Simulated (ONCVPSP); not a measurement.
## Cutoff test, Cu (Z = 29), ONCV

- Element: copper (Cu)
- Generator: ONCVPSP 4.0.1
- Type: optimised norm-conserving Vanderbilt (ONCV)
- Functional: PBEsol
- Relativity: scalar-relativistic
- Frozen core: [Ne]
- Valence charge: 19
- Reference configuration: 3s2 3p6 3d10 4s0.5 4p0.5
- Partial waves: 3s+4s: rc 1.35 bohr, ncon 3, nbas 6, qcut 7.1 1/bohr, 2 projectors; 3p+4p: rc 1.40 bohr, ncon 4, nbas 7, qcut 11 1/bohr, 2 projectors; 3d: rc 1.25 bohr, ncon 4, nbas 9, qcut 12 1/bohr, local; f scattering state at 0.18 Ha: rc 1.40 bohr, ncon 3, nbas 8, qcut 7.9 1/bohr, 1 projector
- Local potential: the d channel
- Core correction: Teter function, fcfact 4.75, rcfact 1.45

Q: For each optimised wave give the share of its norm inside rc, the residual kinetic energy above qcut (Ha) and the cutoffs (Ha) for errors of 10, 1, 0.1 and 0.01 mHa per electron.

A:

```csv
wave,norm inside rc,residual KE,10 mHa,1 mHa,0.1 mHa,0.01 mHa
3s,0.975,3.1e-06,13.4,17.1,20.3,23.2
4s,0.052,2.2e-05,8.9,12.8,16.1,42.9
3p,0.963,1.2e-07,32.5,40.4,46.9,52.0
4p,0.013,1.1e-08,17.1,27.8,36.9,44.9
3d,0.731,2.5e-05,51.2,59.9,66.4,163.7
f projector 1,0.000,4.2e-09,0.3,0.7,1.6,4.8
```

The occupied waves need 60 Ha and 66 Ha for 1 and 0.1 mHa. Rows with under 1 % of the norm inside rc give no meaningful cutoff. Note: ghosts flagged at negative energy: s at -433.2 eV; no localised positive-energy state flagged. A true bound ghost makes a file unfit for plane-wave use. 1 of 4 tests not solved or not reliable.

Run time: the ONCVPSP run behind this needed 3.1 s of wall time on one thread (processor not recorded).
